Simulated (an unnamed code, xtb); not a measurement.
**CH6ClSi2: which of two isomers lies lower**

Structure a is `C[Si@H]([SiH2])Cl`, a doublet and structure b is `C[Si]([SiH3])Cl`, a doublet. Both are isolated molecules in the gas phase, relaxed with PBE0-D3(BJ)/pcseg-1, each in the lowest conformer that the search found.

a (Å):

| atom | x (Å) | y (Å) | z (Å) |
| --- | --- | --- | --- |
| C | 0.3004 | -0.2756 | 1.5176 |
| Cl | 0.3864 | -0.3144 | -1.6848 |
| Si | -0.7797 | -0.5974 | 0.0240 |
| Si | -1.6662 | -2.7516 | -0.0830 |
| H | -0.2878 | -0.3823 | 2.4379 |
| H | 0.7072 | 0.7429 | 1.4802 |
| H | 1.1370 | -0.9826 | 1.5564 |
| H | -1.8850 | 0.4019 | -0.0391 |
| H | -2.6573 | -3.0316 | 1.0022 |
| H | -0.6272 | -3.8247 | -0.1225 |

b (Å):

```xyz
10

C     0.0214    1.0441   -1.5268
Cl   -0.8591    1.0921    1.5591
Si   -0.3095   -2.1328    0.0421
Si    0.2865    0.1328    0.0939
H    -1.0408    1.0352   -1.8062
H    -1.7479   -2.3161   -0.3257
H    -0.0617   -2.7414    1.3804
H     0.3457    2.0884   -1.4444
H     0.5408   -2.8172   -0.9783
H     0.5986    0.5637   -2.3269
```

Task: Estimate which is lower in electronic energy at CCSD(T)/def2-SVP + ΔMP2/def2-TZVPP, and by roughly how much.

Result: Too close to call at this level: CCSD(T)/def2-SVP + ΔMP2/def2-TZVPP gives E(b) − E(a) = +3.04 kJ/mol.

How the difference moves with the method:

```csv
level,geometry,E(b) − E(a) (kJ/mol),departure from the last row (kJ/mol),"job, with rough time for the two"
GFN2-xTB,GFN2-xTB,−11.72,−14.76,optimisation
HF/STO-3G,GFN2-xTB,−26.36,−29.40,"single point, 0.34 s"
r2SCAN-D4/def2-SVP,GFN2-xTB,−0.59,−3.62,"single point, 3.5 s"
PBE0-D3(BJ)/pcseg-1,PBE0-D3(BJ)/pcseg-1,−0.81,−3.85,"optimisation, 52 s"
HF/def2-SVP,PBE0-D3(BJ)/pcseg-1,+7.21,+4.18,part of the CCSD(T) run
MP2/def2-SVP,PBE0-D3(BJ)/pcseg-1,+5.85,+2.81,part of the CCSD(T) run
CCSD(T)/def2-SVP,PBE0-D3(BJ)/pcseg-1,+4.40,+1.36,single point
CCSD(T)/def2-SVP + ΔMP2/def2-TZVPP,PBE0-D3(BJ)/pcseg-1,+3.04,,"single point, 31 s"
```

As drawn, both hold the same kinds of bond in the same numbers.

The largest departure from CCSD(T)/def2-SVP + ΔMP2/def2-TZVPP is that of HF/STO-3G, 29.40 kJ/mol. The last row adds to CCSD(T) the change of the MP2 difference between the two basis sets, here −1.36 kJ/mol.

With harmonic frequencies from PBE0-D3(BJ)/pcseg-1 (ideal gas, rigid rotor, one conformer each, 298.15 K, 1 atm): on the last row, ΔE + ΔZPE = +4.21, ΔH = +4.22, ΔG = +3.73 kJ/mol.

Open shells are spin-unrestricted. The correlated steps freeze 16 core orbitals. Codes used: unnamed code, xtb 6.7.1; the last row on 2 threads of Intel(R) Xeon(R) 6975P-C (Granite Rapids) on a shared host.
